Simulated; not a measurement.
Ta2+, 71 electrons, occupied as [Xe] 4f14 5d3. All-electron calculation, scalar-relativistic Kohn-Sham, PBE, spin-polarised, spherical densities, point nucleus; open shells are filled with parallel spins first (spin-orbit coupling, left out, can overturn this in heavy ions). Program: a radial shooting solver on a logarithmic mesh with Libxc functionals.

Radial electron density D(r) = 4 pi r^2 rho(r):

r (bohr)  D(r) (e/bohr)  spin D(r)
0.00296           34.13  -0.000322
0.003979          48.46  -0.000451
0.005307          64.90  -0.000599
0.007135          82.03  -0.000760
0.009517          94.90  -0.000923
0.01279           99.66   -0.00114
0.01707           95.12   -0.00153
0.02294           88.53   -0.00210
0.0306            93.75   -0.00163
0.04114           115.8    0.00494
0.05487           133.5     0.0275
0.07378           122.6     0.0753
0.0984            103.2      0.125
0.1323            113.6      0.113
0.1764            118.9     0.0156
0.2372            79.84    -0.0280
0.3164            61.83      0.120
0.422             73.46      0.205
0.5674            55.29   -0.00519
0.7567            28.19     0.0412
1.017             16.73      0.851
1.357             10.25       1.71
1.824             4.351       1.70
2.433             1.426      0.993
3.272            0.3632      0.335
4.364           0.06251     0.0619
5.867          0.004392    0.00439

D(r) has 4 maxima, at r = 0.0126, 0.0576, 0.160, 0.429 bohr, and minima at 0.0243, 0.104, 0.302 bohr, inside which lie 1.90, 11.09, 29.82 electrons.

The calculation behind this took 0.4 s on one thread (processor not recorded).
